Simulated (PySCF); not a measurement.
Job file and geometry (Å, from GFN2-xTB) of an NMR shielding run on SMILES [Si@H](OC)([O][GeH3])OC=O, C2H8GeO4Si, GIAO PBE0/pcSseg-1 NMR shielding, non-relativistic, gas phase (PySCF); density fitting, a coarse starting grid and PySCF grid level 2 are the driver's defaults:

```
$ OMP_NUM_THREADS=1 python probes_run.py task.json out

{"job": {"kind": "nmr", "xc": "PBE0", "basis": "pcSseg-1"}, "charge": 0, "multiplicity": 1}
C     -1.408692    -2.613467     0.082474
O     -1.532876    -1.224013     0.004679
Si    -0.489008    -0.139268     0.559652
O      0.941372    -0.237979    -0.144435
Ge     2.320577     0.852092    -0.479649
O     -1.340390     1.244260     0.161712
C     -0.806780     2.372175    -0.170561
O      0.364254     2.635733    -0.230624
H     -2.279299    -3.053912    -0.402866
H     -0.499492    -2.948775    -0.418484
H     -1.371037    -2.933046     1.125328
H     -0.352866    -0.115324     2.009672
H      2.581847     1.696608     0.719451
H      2.051435     1.544291    -1.771922
H      3.391374    -0.200342    -0.646725
H     -1.578018     3.129909    -0.409113
```

**Question.** What does the program print?

**Answer.** 
```
coarse grid: 64688 points
cycle   1  E = -2747.1637839980  dE =  7.670e-01  |g| = 1.536e+00  |ddm| = 3.747e+00
cycle   2  E = -2746.6181406026  dE =  5.456e-01  |g| = 2.285e+00  |ddm| = 2.266e+00
cycle   3  E = -2747.4657188245  dE = -8.476e-01  |g| = 3.634e-01  |ddm| = 1.638e+00
cycle   4  E = -2747.4852351048  dE = -1.952e-02  |g| = 1.417e-01  |ddm| = 2.674e-01
cycle   5  E = -2747.4882686507  dE = -3.034e-03  |g| = 4.597e-02  |ddm| = 9.609e-02
cycle   6  E = -2747.4885880399  dE = -3.194e-04  |g| = 9.343e-03  |ddm| = 3.173e-02
cycle   7  E = -2747.4886000576  dE = -1.202e-05  |g| = 3.801e-03  |ddm| = 6.665e-03
cycle   8  E = -2747.4886023021  dE = -2.245e-06  |g| = 6.735e-04  |ddm| = 2.341e-03
final grid: 135192 points
cycle   9  E = -2747.4886555586  dE =  4.577e-08  |g| = 1.028e-03  |ddm| = 1.497e-03
cycle  10  E = -2747.4886551706  dE =  3.880e-07  |g| = 1.818e-03  |ddm| = 1.630e-03
cycle  11  E = -2747.4886557317  dE = -5.611e-07  |g| = 1.776e-04  |ddm| = 1.059e-03
cycle  12  E = -2747.4886557367  dE = -4.971e-09  |g| = 3.877e-05  |ddm| = 1.122e-04
cycle  13  E = -2747.4886557369  dE = -2.510e-10  |g| = 8.139e-06  |ddm| = 2.746e-05
converged SCF energy = -2747.4886557369

GIAO shielding tensors (ppm)
atom      isotropic    diamagn.    paramagn.     s11        s22        s33       span
  0 C      136.166     242.591    -106.425    110.409    112.885    185.204     74.795
  1 O      299.672     399.044     -99.372    222.718    322.946    353.351    130.633
  2 Si     409.386     885.109    -475.723    366.649    411.221    450.289     83.640
  3 O      293.218     407.092    -113.875    243.510    301.938    334.204     90.694
  4 Ge    1409.014    2755.142   -1346.128   1295.502   1351.173   1580.368    284.866
  5 O       95.815     402.646    -306.831    -46.773    149.118    185.101    231.874
  6 C       19.862     245.994    -226.132    -75.026     53.233     81.379    156.404
  7 O     -104.784     405.408    -510.193   -372.269   -191.254    249.169    621.438
  8 H       27.738      27.485       0.253     23.237     25.404     34.572     11.335
  9 H       27.692      29.747      -2.055     22.571     26.619     33.886     11.315
 10 H       27.893      28.378      -0.485     23.669     25.419     34.592     10.922
 11 H       27.013      32.461      -5.448     23.540     24.603     32.896      9.356
 12 H       26.378      29.229      -2.851     20.056     22.578     36.499     16.442
 13 H       26.589      29.533      -2.944     19.987     22.916     36.864     16.877
 14 H       26.773      28.720      -1.947     19.584     22.810     37.924     18.339
 15 H       23.702      25.739      -2.038     18.761     23.544     28.799     10.038
```

Relativistic effects, spin–orbit coupling among them, are left out; they matter for Ge and for the light atoms bonded to it.

Size and cost of the density-fitted run: 207 basis functions, 57 s wall time on 1 thread of an Arm Neoverse V1, shared host; peak memory 1 GiB.
